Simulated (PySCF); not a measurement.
# Magnetic susceptibility: `O(C)C[C@@]1(Cl)C=C1F`, C5H6ClFO

Cartesian coordinates in Å; atom numbers follow the order of the lines, from 1:
```xyz
14

C    -1.7454   -0.7342    0.3002
O    -1.0701   -0.1880   -0.8091
C    -0.3205    0.9656   -0.5375
C     1.0708    0.6405   -0.0094
Cl    2.0354    2.1451    0.1446
C     1.3849   -0.4933    0.9279
C     1.7714   -0.6184   -0.3122
F     2.3842   -1.3194   -1.2304
H    -2.3901    0.0143    0.7753
H    -1.0514   -1.1333    1.0469
H    -2.3571   -1.5447   -0.0905
H    -0.8395    1.6222    0.1751
H    -0.2177    1.4957   -1.4899
H     1.3444   -0.8527    1.9269
```

Theory: PySCF 2.14.0, GIAO B97-2/pcSseg-1 magnetisability, rotational g tensor and spin-rotation constants, non-relativistic, gas phase. Geometry: GFN2-xTB.

(1) How diamagnetic is it, and how anisotropic?

(2) Split it along the inertial axes a, b, c into diamagnetic and paramagnetic parts about the centre of mass, with the quadrupole moment.

(3) And the rotational g tensor?

Results:

(1) Isotropic -1253 × 10⁻³⁰ J/T², or -75.5 × 10⁻⁶ cm³/mol; principal values -1431, -1211, -1118 × 10⁻³⁰ J/T², anisotropy 279 × 10⁻³⁰ J/T² (root of half the summed squared differences of the principal values). The susceptibility is in cgs units.

(2) 
| axis | χ (10⁻⁶ cm³/mol) | diamagnetic (10⁻⁶ cm³/mol) | paramagnetic (10⁻⁶ cm³/mol) | summed x² of all electrons (Å²) | quadrupole Θ (D Å) |
| --- | --- | --- | --- | --- | --- |
| a | -85.0 | -641.1 | 556.2 | 186.8 | -2.23 |
| b | -68.3 | -966.2 | 897.9 | 110.1 | -1.55 |
| c | -73.2 | -1259.6 | 1186.4 | 41.0 | +3.79 |

Anisotropies 2χaa − χbb − χcc = -28.4 and 2χbb − χaa − χcc = +21.5 × 10⁻⁶ cm³/mol. Θ is traceless in Buckingham's convention.

(3) 
| axis | rotational constant (GHz) | g | nuclear part | electronic part |
| --- | --- | --- | --- | --- |
| a | 2.0500 | -0.0072 | 0.5284 | -0.5357 |
| b | 1.3425 | -0.0155 | 0.5508 | -0.5663 |
| c | 0.9687 | -0.0104 | 0.5295 | -0.5399 |

Asymmetric top; isotopes 12C, 35Cl, 19F, 1H, 16O; no vibrational averaging.

Time and hardware: the PySCF run behind this (14 atoms in its input) took 17 s of wall time on one thread of AMD EPYC 9R45, with a peak memory of 0.78 GiB. The host was shared, so the time is rough.
